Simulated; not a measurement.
Input:

Input:
```yaml
crystal:
  periodic: [false, false, false]
  atoms:
    - {symbol: N, position_ang: [0.12844904, 1.02940642, -0.63494246]}
    - {symbol: H, position_ang: [-0.20449131, 0.91429197, -1.58578061]}
    - {symbol: H, position_ang: [-0.39642999, 1.78628645, -0.21088064]}
    - {symbol: H, position_ang: [1.10152442, 1.31131656, -0.67789342]}
    - {symbol: F, position_ang: [-0.15013623, -1.20321022, 0.74214542]}
    - {symbol: H, position_ang: [-0.04852034, -0.38884796, 0.23984315]}
basis:
  gaussian:
    orbitals: aug-cc-pVDZ
magnetization: {spin_polarized: false}
correlation: {method: ccsd_t, electrons: outside_noble_gas}
output: {forces: true}
```

Predict the final energy.

-156.70937 Eh (CCSD(T)/aug-cc-pVDZ). The basis has 82 functions.
